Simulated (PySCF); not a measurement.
# Telling isomers of C7H13PSi apart by NMR

- GFN2-xTB structure
- σ from GIAO-PBE0/pcSseg-1
- code: PySCF
- single conformer, non-relativistic Hamiltonian, no solvent, rapidly exchanging positions averaged

δ = σ(ref) − σ, references computed at the same level: 1H (σref 31.72), 13C (σref 186.93) against TMS. Splittings of carbon signals by F and P are missing where no couplings were computed. Where no couplings were computed, multiplicities follow the n + 1 count of equivalent neighbours, and m marks all less simple cases (inequivalent or close neighbours, rings, F or P nearby). Shifts are as computed. Against solution values, carbons near 30 ppm lie about +3 ppm off and those near 130 ppm about +5 ppm. Of 1211 compounds with measured shifts, 218 miss one by over three times the rms of a fit or turn the order of signals round; such compounds aren't used in these exercises.

(1) Tabulate the signals of `Cc1[pH]c([SiH3])c(C)c1C`, `CCP1C=CC([SiH3])C=C1` and their relative energies.

(2) What is the quickest way to tell Cc1[pH]c([SiH3])c(C)c1C from CCP1C=CC([SiH3])C=C1?

Results:

(1) 
```json
{"SMILES": "Cc1[pH]c([SiH3])c(C)c1C", "carbon types": "4×C 3×CH3", "δC": "169.6, 155.6, 152.8, 126.7, 22.2, 16.7, 16.0", "δH": "4.96 (m, 1H), 4.41 (m, 3H), 2.33 (s, 3H), 2.31 (m, 3H), 2.14 (s, 3H)", "E rel. (kcal/mol)": "0.0"}
{"SMILES": "CCP1C=CC([SiH3])C=C1", "carbon types": "5×CH 1×CH2 1×CH3", "δC": "137.4, 132.7, 34.0, 28.6, 12.8", "δH": "6.56 (m, 2H), 6.19 (m, 2H), 3.74 (d, 3H), 3.10 (m, 1H), 1.67 (m, 2H), 1.30 (m, 3H)", "E rel. (kcal/mol)": "12.6"}
```

Energies are electronic energies at PBE0/pcSseg-1 on these geometries, without zero-point or thermal terms, each for the one conformer computed, which needn't be the lowest.

(2) Count the carbon signals: 7 against 5. The first has a unsaturated ring carbon (C) at 169.6 ppm, the second an alkene CH at 137.4 ppm. In the proton spectra the most deshielded non-exchanging signals are 4.96 (m, 1H) and 6.56 (m, 2H).

Time and hardware: of two timed runs behind this (PBE0/pcSseg-1 NMR shielding; inputs of 22 atoms), the shorter took 48 s of wall time and the longer 50 s, on one thread (processor not recorded).
